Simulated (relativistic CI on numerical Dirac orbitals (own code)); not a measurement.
# One change at a time: Og⁴⁴⁺

Base calculation: Dirac-Coulomb-Breit CI, orbitals from a KLI potential per configuration, a model potential for QED, unscaled Slater integrals.

Configurations in the expansion (outside the closed core [Kr] 4d10 4f14): 5s²5p⁶5d⁶, 5s²5p⁶5d⁵5f, 5s²5p⁵5d⁷, 5s²5p⁶5d⁵5g, 5s²5p⁶5d⁵6s, 5s²5p⁵5d⁶5f, 5s5p⁶5d⁷, 5s²5p⁶5d⁴5f6s, 5s²5p⁶5d⁵6p, 5s²5p⁵5d⁶5g, 5s5p⁶5d⁶5f, 5s²5p⁶5d⁴6s6p, 5s²5p⁶5d⁵7s, 5s²5p⁶5d⁵8s, 5s²5p⁶5d⁴6s², 5s²5p⁶5d³5f6s², 5s²5p⁶5d³5g6s², 5s²5p⁵5d⁴5f6s², 5p⁶5d⁸, 5p⁵5d⁹, 5p⁵5d⁸5f. Double excitations out of closed p, d and f shells are left out; levels of such configurations are missing from the list, as are those of other unlisted configurations, and high levels can miss mixing partners. These lack a partner that the ground configuration has and come out too high: 5s²5p⁵5d⁶5g.

The lowest level and the first level of each name with at least 55 % of one term (blank where a level has no safe partner in the second run):

| Level | Base (cm⁻¹) | Shift (cm⁻¹) |
| --- | --- | --- |
| 5s²5p⁶5d⁶ ³F4 | 0 | 0 |
| 5s²5p⁶5d⁶ ³P0 | 89871 | -18 |
| 5s²5p⁶5d⁶ ³G5 | 435678 | -667 |
| 5s²5p⁶5d⁶ ³H6 | 437128 | -666 |
| 5s²5p⁶5d⁶ ³P1 | 505128 | -675 |
| 5s²5p⁶5d⁶ ³F3 | 510534 | -671 |
| 5s²5p⁶5d⁶ ⁵D2 | 837243 | -1342 |
| 5s²5p⁶5d⁶ ⁵D0 | 845974 | -1345 |
| 5s²5p⁶5d⁶ ³H5 | 868989 | -1340 |
| 5s²5p⁶5d⁶ ¹I6 | 880285 | -1339 |
| 5s²5p⁶5d⁶ ¹S0 | 1062654 | -1346 |
| 5s²5p⁵5d⁷ ⁵G°6 | 1936621 | +4666 |
| 5s²5p⁵5d⁷ ³P°0 | 1961959 | +4793 |

At this charge energies of transitions that change n are usually good to better than 1 %, and those within a shell (Δn = 0) to a few per cent.

Task: One thing was changed in a second run, which moved the levels as shown. Which?
A. Breit term removed
B. QED terms removed
C. configuration mixing switched off

Result: B. QED terms removed. QED shifts follow the density of s (and p1/2) electrons at the nucleus, so configurations move by their count of such electrons; where none moves, the smaller shifts of p3/2 electrons and of j = l + 1/2 against j = l − 1/2 set the pattern.

LS names give the leading component of a level, which can be under half, so a name can repeat, a term be missing and a line seem to break the LS rules.

Run times: of two timed runs behind this, the shorter needed 16 s of wall time and the longer 19 s, on one thread of Arm Neoverse V1. The hosts were shared, so the times are rough.
